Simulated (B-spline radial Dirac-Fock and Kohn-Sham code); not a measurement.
# Atomic polonium: differential elastic cross section for electrons at 4.08 keV

The computed values come from a radial finite-basis atomic code: relativistic (Dirac) partial waves in the static field of the Dirac-Fock atom with Furness-McCarthy exchange, without polarisation or absorption potentials.

```
θ (°)  dσ/dΩ (a₀²/sr)  Sherman function
    0             297             0.000
   10            7.23            -0.001
   20            1.01            -0.006
   30           0.324             0.012
   40           0.150             0.042
   50          0.0822             0.014
   60          0.0528            -0.081
   70          0.0415            -0.126
   80          0.0373            -0.046
   90          0.0330             0.092
  100          0.0253             0.227
  110          0.0158             0.305
  120          0.0105             0.085
  130          0.0161            -0.262
  140          0.0367            -0.229
  150          0.0698            -0.145
  160           0.107            -0.083
  170           0.136            -0.038
  180           0.147             0.000
```

The total elastic cross section is 5.75 a₀², the first transport cross section 0.585 a₀² and the second, weighted with (3/2) sin²θ, 0.681 a₀². The mean deflection is ⟨1 − cos θ⟩ = 0.102, and 3.8 % of the collisions scatter beyond 90°.

On this grid of angles the cross section has a minimum near 120°.

Phase shifts modulo π (rad) for κ = −1 to −5: -0.759, 0.451, -1.145, 0.675, -0.305.
